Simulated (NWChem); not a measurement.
System: C2H4BNO2; SMILES C1OB(OC=1)N

Parts of the log:

```
             Northwest Computational Chemistry Package (NWChem) 7.3.0
             --------------------------------------------------------

 C2V symmetry detected

                             Geometry "geometry" -> ""
                             -------------------------

 Output coordinates in angstroms (scale by  1.889725989 to convert to a.u.)

  No.       Tag          Charge          X              Y              Z
 ---- ---------------- ---------- -------------- -------------- --------------
    1 N                    7.0000     0.00000000     0.00000000    -2.07772961
    2 B                    5.0000     0.00000000     0.00000000    -0.67870261
    3 O                    8.0000     0.00000000    -1.13957300     0.11780139
    4 C                    6.0000     0.00000000    -0.66989000     1.40410839
    5 C                    6.0000     0.00000000     0.66989000     1.40410839
    6 O                    8.0000     0.00000000     1.13957300     0.11780139
    7 H                    1.0000     0.00000000     0.85226600    -2.61711561
    8 H                    1.0000     0.00000000    -0.85226600    -2.61711561
    9 H                    1.0000     0.00000000    -1.39029200     2.21886439
   10 H                    1.0000     0.00000000     1.39029200     2.21886439

 Effective nuclear repulsion energy (a.u.)     221.7199587171

      Symmetry information
      --------------------

 Group name             C2v
 Group number             16
 Group order               4
 No. of unique centers     6

                                 NWChem DFT Module
                                 -----------------

 Summary of "ao basis" -> "ao basis" (spherical)
 ------------------------------------------------------------------------------
       Tag                 Description            Shells   Functions and Types
 ---------------- ------------------------------  ------  ---------------------
 N                         def2-tzvp                11       31   5s3p2d1f
 B                         def2-tzvp                11       31   5s3p2d1f
 O                         def2-tzvp                11       31   5s3p2d1f
 C                         def2-tzvp                11       31   5s3p2d1f
 H                         def2-tzvp                 4        6   3s1p

      Symmetry analysis of basis
      --------------------------

        a1         80
        a2         28
        b1         36
        b2         66

            General Information
            -------------------
          SCF calculation type: DFT
          Wavefunction type:  closed shell.
          No. of atoms     :    10
          No. of electrons :    44
           Alpha electrons :    22
            Beta electrons :    22
          Charge           :     0
          Spin multiplicity:     1
          Use of symmetry is: on ; symmetry adaption is: on
          Maximum number of iterations: 150
          AO basis - number of functions:   210
                     number of shells:    82
          Convergence on energy requested:  1.00D-06
          Convergence on density requested:  1.00D-05
          Convergence on gradient requested:  5.00D-04

              XC Information
              --------------
                       PW6B95 Method XC Functional
                     Hartree-Fock (Exact) Exchange  0.280
                    PW6B95 GGA Exchange Functional  0.720
                      PW6B95 Correlation Potential  1.000

             Grid Information
             ----------------
          Grid used for XC integration:  medium
          Radial quadrature: Mura-Knowles
          Angular quadrature: Lebedev.
          Tag              B.-S. Rad. Rad. Pts. Rad. Cut. Ang. Pts.
          ---              ---------- --------- --------- ---------
          N                   0.65       49          12.0       434
          B                   0.85       49          10.0       434
          O                   0.60       49          10.0       434
          C                   0.70       49          12.0       434
          H                   0.35       45          13.0       434
          Grid pruning is: on
          Number of quadrature shells:   286
          Spatial weights used:  Erf1

      Superposition of Atomic Density Guess
      -------------------------------------

 Sum of atomic energies:        -305.75677236

      Non-variational initial energy
      ------------------------------

 Total energy =    -309.182206
 1-e energy   =    -855.036582
 2-e energy   =     324.134417
 HOMO         =      -0.239912
 LUMO         =       0.044254

      Symmetry analysis of molecular orbitals - initial
      -------------------------------------------------

  Numbering of irreducible representations:

     1 a1          2 a2          3 b1          4 b2

  Orbital symmetries:

     1 a1          2 b2          3 a1          4 a1          5 b2
     6 a1          7 a1          8 b2          9 a1         10 a1
    11 b2         12 a1         13 a1         14 b2         15 b1
    16 a1         17 b2         18 a2         19 b2         20 a1
    21 b1         22 b1         23 a1         24 a2         25 b1
    26 a1         27 b2         28 a1         29 b2         30 a1
    31 b2         32 b1

------------------------------------------------------------
EAF file 0: "./job.aoints.0" size=314048512 bytes
------------------------------------------------------------
               write      read    awrite     aread      wait
               -----      ----    ------     -----      ----
     calls:      599         0         0         0         0
   data(b): 3.14e+08  0.00e+00  0.00e+00  0.00e+00
   time(s): 0.00e+00  0.00e+00  0.00e+00  0.00e+00  0.00e+00
rate(mb/s): 0.00e+00  0.00e+00
------------------------------------------------------------

     ---------------------------------------------
      Total Density - Mulliken Population Analysis
     ---------------------------------------------

    Atom       Charge   Shell Charges
 -----------   ------   -------------------------------------------------------
    1 N    7     7.80   0.82  1.16  0.57  0.76  0.16  1.65  1.88  0.79  0.00  0.01  0.00
    2 B    5     4.20   0.92  1.06  0.52  0.24  0.03  0.76  0.39  0.05  0.10  0.10  0.04
    3 O    8     8.55   0.79  1.18  0.59  0.94  0.26  1.96  2.13  0.66  0.00  0.03  0.00
    4 C    6     5.96   0.86  1.12  0.55  0.60  0.09  1.12  1.16  0.34  0.03  0.08  0.01
    5 C    6     5.96   0.86  1.12  0.55  0.60  0.09  1.12  1.16  0.34  0.03  0.08  0.01
    6 O    8     8.55   0.79  1.18  0.59  0.94  0.26  1.96  2.13  0.66  0.00  0.03  0.00
    7 H    1     0.67   0.22  0.34  0.08  0.04
    8 H    1     0.67   0.22  0.34  0.08  0.04
    9 H    1     0.83   0.23  0.45  0.13  0.02
   10 H    1     0.83   0.23  0.45  0.13  0.02

   convergence    iter        energy       DeltaE   RMS-Dens  Diis-err
 ---------------- ----- ----------------- --------- --------- ---------
 d= 0,ls=0.0,diis     1   -309.1820196325 -5.31D+02  4.48D-03  9.86D-01
 d= 0,ls=0.0,diis     2   -309.1995281685 -1.75D-02  2.31D-03  8.78D-01
 d= 0,ls=0.0,diis     3   -309.2692482073 -6.97D-02  6.31D-04  1.10D-01
 d= 0,ls=0.0,diis     4   -309.2780220381 -8.77D-03  1.70D-04  4.38D-03
 d= 0,ls=0.0,diis     5   -309.2783803060 -3.58D-04  4.83D-05  6.55D-04
  Resetting Diis
 d= 0,ls=0.0,diis     6   -309.2784451319 -6.48D-05  1.19D-05  1.22D-05
 d= 0,ls=0.0,diis     7   -309.2784464108 -1.28D-06  5.09D-06  6.29D-07
 d= 0,ls=0.0,diis     8   -309.2784464233 -1.24D-08  2.33D-06  5.89D-07

         Total DFT energy =     -309.278446423267
      One electron energy =     -860.303458295667
           Coulomb energy =      370.378916651257
    Exchange-Corr. energy =      -41.073863495951
 Nuclear repulsion energy =      221.719958717095

 Numeric. integr. density =       44.000003672258

                  Occupations of the irreducible representations
                  ----------------------------------------------

                     irrep           alpha         beta
                     --------     --------     --------
                     a1               11.0         11.0
                     a2                1.0          1.0
                     b1                3.0          3.0
                     b2                7.0          7.0

                       DFT Final Molecular Orbital Analysis
                       ------------------------------------

 Vector   20  Occ=2.000000D+00  E=-3.769374D-01  Symmetry=a2
              MO Center=  7.8D-14, -1.7D-14,  2.3D-01, r^2= 2.0D+00
   Bfn.  Coefficient  Atom+Function         Bfn.  Coefficient  Atom+Function
  ----- ------------  ---------------      ----- ------------  ---------------
    68      0.322265   3 O  px              161     -0.322265   6 O  px
    71      0.273896   3 O  px              164     -0.273896   6 O  px
    74      0.168150   3 O  px              167     -0.168150   6 O  px
    99      0.092903   4 C  px              130     -0.092903   5 C  px
   102      0.080505   4 C  px              133     -0.080505   5 C  px

 Vector   21  Occ=2.000000D+00  E=-3.161746D-01  Symmetry=b1
              MO Center=  6.8D-15, -8.6D-15, -1.4D+00, r^2= 2.6D+00
   Bfn.  Coefficient  Atom+Function         Bfn.  Coefficient  Atom+Function
  ----- ------------  ---------------      ----- ------------  ---------------
     6      0.366891   1 N  px                9      0.325171   1 N  px
    12      0.269841   1 N  px               37      0.155743   2 B  px
    99     -0.123484   4 C  px              130     -0.123484   5 C  px
   102     -0.108447   4 C  px              133     -0.108447   5 C  px
    40      0.088566   2 B  px              105     -0.062465   4 C  px

 Vector   22  Occ=2.000000D+00  E=-2.315796D-01  Symmetry=b1
              MO Center= -1.7D-14,  7.1D-15,  5.9D-01, r^2= 3.1D+00
   Bfn.  Coefficient  Atom+Function         Bfn.  Coefficient  Atom+Function
  ----- ------------  ---------------      ----- ------------  ---------------
    99      0.244096   4 C  px              130      0.244096   5 C  px
   102      0.223910   4 C  px              133      0.223910   5 C  px
    68     -0.189497   3 O  px              161     -0.189497   6 O  px
     6      0.176439   1 N  px               12      0.173905   1 N  px
    71     -0.159992   3 O  px              164     -0.159992   6 O  px

 Vector   23  Occ=0.000000D+00  E= 3.123329D-02  Symmetry=a1
              MO Center=  2.0D-15, -4.6D-15, -2.0D+00, r^2= 6.2D+00
   Bfn.  Coefficient  Atom+Function         Bfn.  Coefficient  Atom+Function
  ----- ------------  ---------------      ----- ------------  ---------------
     5      2.261568   1 N  s                36     -1.377271   2 B  s
   189     -0.736181   7 H  s               195     -0.736181   8 H  s
    42      0.564772   2 B  pz               45      0.312530   2 B  pz
    53     -0.218446   2 B  d  0              3      0.194012   1 N  s
   106      0.194937   4 C  py              137     -0.194937   5 C  py

 Vector   24  Occ=0.000000D+00  E= 3.796275D-02  Symmetry=a2
              MO Center=  4.7D-15, -3.3D-15,  1.4D+00, r^2= 2.5D+00
   Bfn.  Coefficient  Atom+Function         Bfn.  Coefficient  Atom+Function
  ----- ------------  ---------------      ----- ------------  ---------------
   105      0.687045   4 C  px              136     -0.687045   5 C  px
    99      0.309058   4 C  px              130     -0.309058   5 C  px
   102      0.290995   4 C  px              133     -0.290995   5 C  px
    74     -0.220260   3 O  px              167      0.220260   6 O  px
    68     -0.139191   3 O  px              161      0.139191   6 O  px

 Vector   25  Occ=0.000000D+00  E= 7.976141D-02  Symmetry=a1
              MO Center=  6.6D-14, -2.3D-13,  9.6D-01, r^2= 9.7D+00
   Bfn.  Coefficient  Atom+Function         Bfn.  Coefficient  Atom+Function
  ----- ------------  ---------------      ----- ------------  ---------------
    36      1.741497   2 B  s                 5      1.388143   1 N  s
    45      1.378573   2 B  pz               98     -1.356500   4 C  s
   129     -1.356500   5 C  s                35     -1.283094   2 B  s
   201      1.285439   9 H  s               207      1.285439  10 H  s
   189     -0.407255   7 H  s               195     -0.407255   8 H  s

------------------------------------------------------------
EAF file 0: "./job.aoints.0" size=395313152 bytes
------------------------------------------------------------
               write      read    awrite     aread      wait
               -----      ----    ------     -----      ----
     calls:      754         7         0      5271      5271
   data(b): 3.95e+08  3.67e+06  0.00e+00  2.76e+09
   time(s): 0.00e+00  0.00e+00  0.00e+00  0.00e+00  0.00e+00
rate(mb/s): 0.00e+00  0.00e+00
------------------------------------------------------------

     ---------------------------------------------
      Total Density - Mulliken Population Analysis
     ---------------------------------------------

    Atom       Charge   Shell Charges
 -----------   ------   -------------------------------------------------------
    1 N    7     7.53   0.82  1.15  0.54  0.74  0.18  1.62  1.66  0.82  0.00  0.01  0.00
    2 B    5     4.53   0.92  1.05  0.52  0.12  0.02  1.05  0.47  0.08  0.12  0.13  0.05
    3 O    8     8.32   0.79  1.18  0.59  0.91  0.33  1.92  1.91  0.65  0.00  0.03  0.00
    4 C    6     6.02   0.86  1.12  0.53  0.56  0.08  1.30  1.15  0.30  0.03  0.09  0.01
    5 C    6     6.02   0.86  1.12  0.53  0.56  0.08  1.30  1.15  0.30  0.03  0.09  0.01
    6 O    8     8.32   0.79  1.18  0.59  0.91  0.33  1.92  1.91  0.65  0.00  0.03  0.00
    7 H    1     0.76   0.27  0.39  0.06  0.04
    8 H    1     0.76   0.27  0.39  0.06  0.04
    9 H    1     0.87   0.27  0.47  0.10  0.02
   10 H    1     0.87   0.27  0.47  0.10  0.02

     -------------------------------------------
      Total Density - Lowdin Population Analysis
     -------------------------------------------

    Atom       Charge   Shell Charges
 -----------   ------   -------------------------------------------------------
    1 N    7     6.97   0.89  1.06  0.41  0.41  0.21  1.42  1.61  0.86  0.00  0.08  0.01
    2 B    5     5.95   0.95  0.99  0.30  0.21  0.10  0.91  0.79  0.28  0.23  0.84  0.35
    3 O    8     7.62   0.87  1.08  0.49  0.50  0.26  1.75  1.79  0.79  0.00  0.09  0.01
    4 C    6     6.24   0.91  1.03  0.36  0.32  0.16  1.12  1.24  0.52  0.04  0.46  0.08
    5 C    6     6.24   0.91  1.03  0.36  0.32  0.16  1.12  1.24  0.52  0.04  0.46  0.08
    6 O    8     7.62   0.87  1.08  0.49  0.50  0.26  1.75  1.79  0.79  0.00  0.09  0.01
    7 H    1     0.81   0.25  0.34  0.12  0.11
    8 H    1     0.81   0.25  0.34  0.12  0.11
    9 H    1     0.87   0.25  0.39  0.16  0.06
   10 H    1     0.87   0.25  0.39  0.16  0.06

     Multipole analysis of the density
     ---------------------------------

     L   x y z        total         alpha         beta         nuclear
     -   - - -        -----         -----         ----         -------
     0   0 0 0      0.000000    -22.000000    -22.000000     44.000000

     1   1 0 0     -0.000000     -0.000000     -0.000000      0.000000
     1   0 1 0     -0.000000     -0.000000     -0.000000      0.000000
     1   0 0 1     -0.208057     -0.104029     -0.104029     -0.000000

     2   2 0 0    -27.034077    -13.517039    -13.517039      0.000000
     2   1 1 0     -0.000000     -0.000000     -0.000000      0.000000
     2   1 0 1     -0.000000     -0.000000     -0.000000      0.000000
     2   0 2 0    -25.516527    -68.969665    -68.969665    112.422803
     2   0 1 1      0.000000      0.000000      0.000000     -0.000000
     2   0 0 2    -17.752998   -151.625321   -151.625321    285.497643
```

Level: PW6B95/def2-TZVP. Coordinates come from a PBE0/def2-SVP optimisation.

Task: Which NWChem input produces such a log?

Result: This is not unique; one that fits is the input that was run:
```
start job
memory heap 200 mb stack 900 mb global 1100 mb
geometry units angstroms noautoz
  N      0.000000     0.000000    -2.080729
  B      0.000000     0.000000    -0.681702
  O      0.000000    -1.139573     0.114802
  C      0.000000    -0.669890     1.401109
  C      0.000000     0.669890     1.401109
  O      0.000000     1.139573     0.114802
  H      0.000000     0.852266    -2.620115
  H      0.000000    -0.852266    -2.620115
  H      0.000000    -1.390292     2.215865
  H      0.000000     1.390292     2.215865
end
basis spherical
  * library def2-tzvp
end
dft
  xc pw6b95
  iterations 150
  semidirect filesize 400000000
  mulliken
end
task dft energy
```
